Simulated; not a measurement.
Stretching the O4–H5 bond in GaH3O (SMILES [OH][GaH2]) (multiplicity 1 held, fragments rigid). Energies count from the point at 0.962 Å.
Geometry at that point (charge 0, multiplicity 1):
```csv
atom,x (Å),y (Å),z (Å)
Ga,-0.2252,-0.2844,0.0258
H,0.0603,-1.2972,1.1723
H,-1.3595,-0.3087,-1.0529
O,0.9382,1.0873,-0.0240
H,0.7756,1.7230,-0.7275
```

Restricted levels (R-, RO-) in cc, def2 and unpolarised 6-31G sets keep to the state of the molecule at rest. Active spaces are followed from a long bond inwards. Curves can end on different states.

Frozen-core correlation. Filled d and f shells under p-block atoms count as core.

The values were computed with Gaussian orbitals. Each number belongs to the level named beside it.

R-PBE/cc-pVTZ gives 6.342 eV for the energy at R = 3.079 Å.

Question: Where do these levels fall relative to PBE: R-r2SCAN/cc-pVTZ, R-B3LYP/cc-pVTZ, R-wB97X-V/cc-pVTZ, R-MP2/cc-pVTZ, R-CCSD(T)/cc-pVTZ, SC-NEVPT2 on CASSCF(4,3)/cc-pVTZ, FIC-MRCISD+Q on CASSCF(4,3)/cc-pVTZ.

Answer: R-r2SCAN/cc-pVTZ 0.511; R-B3LYP/cc-pVTZ 0.680; R-wB97X-V/cc-pVTZ 1.767; R-MP2/cc-pVTZ -0.034; R-CCSD(T)/cc-pVTZ -1.529; SC-NEVPT2 on CASSCF(4,3)/cc-pVTZ -0.974; FIC-MRCISD+Q on CASSCF(4,3)/cc-pVTZ -1.175 eV. 3 of 7 lie above PBE; the widest gap is to R-wB97X-V/cc-pVTZ. With the bond stretched this far, coupled cluster on a closed-shell reference breaks down: the R-CCSD(T) value, below both multireference ones, is a failure of the method and not the bond's true energy.

Doubts at one or more of the structures used: a restricted determinant that unrestricted orbitals would lower (R-PBE/cc-pVTZ, R-r2SCAN/cc-pVTZ, R-B3LYP/cc-pVTZ, R-wB97X-V/cc-pVTZ, R-MP2/cc-pVTZ, R-CCSD(T)/cc-pVTZ); other coupled-cluster roots lie near (R-CCSD(T)/cc-pVTZ); T1 above 0.05 (R-CCSD(T)/cc-pVTZ); active orbitals that take no part (SC-NEVPT2 on CASSCF(4,3)/cc-pVTZ, FIC-MRCISD+Q on CASSCF(4,3)/cc-pVTZ).
